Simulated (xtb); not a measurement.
xtb input (GFN2-xTB):

```bash
xtb mol.xyz --gfn 2 --sp --chrg -1 --uhf 1
```
mol.xyz:
```
1

S      0.00000000     0.00000000     0.00000000
```

Output:

```
-----------------------------------------------------------
     |                   =====================                   |
     |                           x T B                           |
     |                   =====================                   |
     |                         S. Grimme                         |
     |          Mulliken Center for Theoretical Chemistry        |
     |                    University of Bonn                     |
      -----------------------------------------------------------

   xtb is free software: you can redistribute it and/or modify it under
   the terms of the GNU Lesser General Public License as published by
   the Free Software Foundation, either version 3 of the License, or
   (at your option) any later version.

   xtb is distributed in the hope that it will be useful,
   but WITHOUT ANY WARRANTY; without even the implied warranty of
   MERCHANTABILITY or FITNESS FOR A PARTICULAR PURPOSE.  See the
   GNU Lesser General Public License for more details.

   Cite this work as:
   * C. Bannwarth, E. Caldeweyher, S. Ehlert, A. Hansen, P. Pracht,
     J. Seibert, S. Spicher, S. Grimme, WIREs Comput. Mol. Sci., 2020, 11,
     e01493. DOI: 10.1002/wcms.1493

   for GFN2-xTB:
   * C. Bannwarth, S. Ehlert and S. Grimme., J. Chem. Theory Comput., 2019,
     15, 1652-1671. DOI: 10.1021/acs.jctc.8b01176
   for GFN1-xTB:
   * S. Grimme, C. Bannwarth, P. Shushkov, J. Chem. Theory Comput., 2017,
     13, 1989-2009. DOI: 10.1021/acs.jctc.7b00118
   for GFN0-xTB:
   * P. Pracht, E. Caldeweyher, S. Ehlert, S. Grimme, ChemRxiv, 2019, preprint.
     DOI: 10.26434/chemrxiv.8326202.v1
   for GFN-FF:
   * S. Spicher and S. Grimme, Angew. Chem. Int. Ed., 2020, 59, 15665-15673.
     DOI: 10.1002/anie.202004239

   for ALPB and GBSA implicit solvation:
   * S. Ehlert, M. Stahn, S. Spicher, S. Grimme, J. Chem. Theory Comput.,
     2021, 17, 4250-4261. DOI: 10.1021/acs.jctc.1c00471

   for ddCOSMO and CPCM-X implicit solvation:
   * M. Stahn, S. Ehlert, S. Grimme, J. Phys. Chem. A,
     2023, XX, XXXX-XXXX. DOI: 10.1021/acs.jpca.3c04382

   for DFT-D4:
   * E. Caldeweyher, C. Bannwarth and S. Grimme, J. Chem. Phys., 2017,
     147, 034112. DOI: 10.1063/1.4993215
   * E. Caldeweyher, S. Ehlert, A. Hansen, H. Neugebauer, S. Spicher,
     C. Bannwarth and S. Grimme, J. Chem. Phys., 2019, 150, 154122.
     DOI: 10.1063/1.5090222
   * E. Caldeweyher, J.-M. Mewes, S. Ehlert and S. Grimme, Phys. Chem. Chem. Phys.
     2020, 22, 8499-8512. DOI: 10.1039/D0CP00502A

   for sTDA-xTB:
   * S. Grimme and C. Bannwarth, J. Chem. Phys., 2016, 145, 054103.
     DOI: 10.1063/1.4959605

   in the mass-spec context:
   * V. Asgeirsson, C. Bauer and S. Grimme, Chem. Sci., 2017, 8, 4879.
[...]
  31     -3.4046900  0.000000E+00  0.562E-03    9.62       9.6  T
  32     -3.4046900  0.000000E+00  0.449E-03    9.62       9.6  T
  33     -3.4046900  0.000000E+00  0.359E-03    9.62       9.6  T
  34     -3.4046900  0.000000E+00  0.288E-03    9.62       9.6  T
  35     -3.4046900  0.000000E+00  0.230E-03    9.62       9.6  T
  36     -3.4046900  0.000000E+00  0.184E-03    9.62       9.6  T
  37     -3.4046900  0.000000E+00  0.147E-03    9.62       9.6  T
  38     -3.4046900  0.000000E+00  0.118E-03    9.62       9.6  T
  39     -3.4046900  0.000000E+00  0.942E-04    9.62       9.6  T
  40     -3.4046900  0.000000E+00  0.754E-04    9.62       9.6  T

   *** convergence criteria satisfied after 40 iterations ***

         #    Occupation            Energy/Eh            Energy/eV
      -------------------------------------------------------------
         1        2.0000           -0.4145624             -11.2808
         2        1.6667           -0.0899834              -2.4486
         3        1.6667           -0.0899834              -2.4486
         4        1.6667           -0.0899834              -2.4486 (HOMO)
         5                          0.2635724               7.1722 (LUMO)
         6                          0.2635724               7.1722
         7                          0.2635724               7.1722
         8                          0.2635724               7.1722
         9                          0.2635724               7.1722
      -------------------------------------------------------------
                  HL-Gap            0.3535558 Eh            9.6207 eV
             Fermi-level           -0.0012652 Eh           -0.0344 eV

 SCC (total)                   0 d,  0 h,  0 min,  0.001 sec
 SCC setup                      ...        0 min,  0.000 sec (  3.951%)
 Dispersion                     ...        0 min,  0.000 sec (  0.908%)
 classical contributions        ...        0 min,  0.000 sec (  0.253%)
 integral evaluation            ...        0 min,  0.000 sec (  9.349%)
 iterations                     ...        0 min,  0.001 sec ( 78.140%)
 molecular gradient             ...        0 min,  0.000 sec (  3.281%)
 printout                       ...        0 min,  0.000 sec (  3.606%)

         :::::::::::::::::::::::::::::::::::::::::::::::::::::
         ::                     SUMMARY                     ::
         :::::::::::::::::::::::::::::::::::::::::::::::::::::
         :: total energy              -3.404690045362 Eh    ::
         :: gradient norm              0.000000000000 Eh/a0 ::
         :: HOMO-LUMO gap              9.620743785425 eV    ::
         ::.................................................::
         :: SCC energy                -3.404690045362 Eh    ::
         :: -> isotropic ES            0.159889385839 Eh    ::
         :: -> anisotropic ES          0.000000000000 Eh    ::
         :: -> anisotropic XC          0.000000000000 Eh    ::
         :: -> dispersion              0.000000000000 Eh    ::
         :: repulsion energy           0.000000000000 Eh    ::
         :: add. restraining           0.000000000000 Eh    ::
Note: The following floating-point exceptions are signalling: IEEE_DENORMAL
normal termination of xtb
         :: total charge              -1.000000000000 e     ::
         :::::::::::::::::::::::::::::::::::::::::::::::::::::

           -------------------------------------------------
          |                Property Printout                |
           -------------------------------------------------

    * Orbital Energies and Occupations

         #    Occupation            Energy/Eh            Energy/eV
      -------------------------------------------------------------
         1        2.0000           -0.4145624             -11.2808
         2        1.6667           -0.0899834              -2.4486
         3        1.6667           -0.0899834              -2.4486
         4        1.6667           -0.0899834              -2.4486 (HOMO)
         5                          0.2635724               7.1722 (LUMO)
         6                          0.2635724               7.1722
         7                          0.2635724               7.1722
         8                          0.2635724               7.1722
         9                          0.2635724               7.1722
      -------------------------------------------------------------
                  HL-Gap            0.3535558 Eh            9.6207 eV
             Fermi-level           -0.0012652 Eh           -0.0344 eV

     #   Z          covCN         q      C6AA      α(0)
     1  16 S        0.000    -1.000   182.330    22.828

 Mol. C6AA /au·bohr⁶  :        182.329650
 Mol. C8AA /au·bohr⁸  :       8932.548371
 Mol. α(0) /au        :         22.827837

Wiberg/Mayer (AO) data.
largest (>0.10) Wiberg bond orders for each atom

 ---------------------------------------------------------------------------
     #   Z sym  total        # sym  WBO       # sym  WBO       # sym  WBO
 ---------------------------------------------------------------------------
     1  16 S    0.000
 ---------------------------------------------------------------------------

molecular dipole:
                 x           y           z       tot (Debye)
 q only:        0.000       0.000       0.000
   full:        0.000       0.000       0.000       0.000
molecular quadrupole (traceless):
                xx          xy          yy          xz          yz          zz
 q only:        0.000       0.000       0.000       0.000       0.000       0.000
  q+dip:        0.000       0.000       0.000       0.000       0.000       0.000
   full:        0.000       0.000       0.000       0.000       0.000       0.000

           -------------------------------------------------
          | TOTAL ENERGY               -3.404690045362 Eh   |
          | GRADIENT NORM               0.000000000000 Eh/α |
          | HOMO-LUMO GAP               9.620743785425 eV   |
           -------------------------------------------------

------------------------------------------------------------------------
------------------------------------------------------------------------
 total:
 SCF:
```
